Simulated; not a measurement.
Results of a calculation; reference values are marked as such.
Ionisation of the nobelium ion No+, [Rn] 5f14 7s1, to No2+, [Rn] 5f14, under several functionals. Dirac Kohn-Sham, spin-unpolarised, spherical densities, point nucleus; a radial shooting solver on a logarithmic mesh with Libxc functionals.

\begin{tabular}{lrrrrrr}
functional & E(No+) (hartree) & Exc (hartree) & IE (eV) & -e(HOMO) (eV) & <r> HOMO (bohr) & IE error (eV) \\ \hline
SOGGA & -36802.4132 & -574.5835 & 12.767 & 9.666 & 3.404 & -0.163 \\
BP86 & -36815.1946 & -587.4721 & 12.995 & 10.000 & 3.386 & +0.065 \\
OLYP & -36823.0727 & -595.6446 & 12.777 & 9.412 & 3.477 & -0.153 \\
Wu-Cohen GGA & -36809.6638 & -581.8969 & 12.824 & 9.749 & 3.384 & -0.106 \\
XLYP & -36814.9948 & -587.2538 & 13.193 & 9.929 & 3.411 & +0.263 \\
RPBE & -36812.8042 & -585.0705 & 12.876 & 9.651 & 3.444 & -0.054 \\
exchange-only PBE & -36805.2871 & -577.4631 & 12.547 & 9.305 & 3.479 & -0.383 \\
HCTH/407 & -36829.3544 & -602.1423 & 13.074 & 9.773 & 3.478 & +0.144 \\
\end{tabular}

NIST Atomic Spectra Database: 12.93 eV (theoretical). Closest: RPBE. The Delta-SCF values span 0.65 eV, the total energies 26.94 hartree. The highest occupied level is 7s1/2. Spin polarisation and multiplet splitting are left out, so open shells lie too high by an amount that depends on their filling.

Beside tabulated values, note that spin-unpolarised runs miss the spin-polarisation part of the exchange energy of open shells.

Time and hardware: 16 timed runs behind this took 0.29 to 0.32 s of wall time each (median 0.3 s), on one thread of Arm Neoverse N1. The hosts were shared with other jobs.
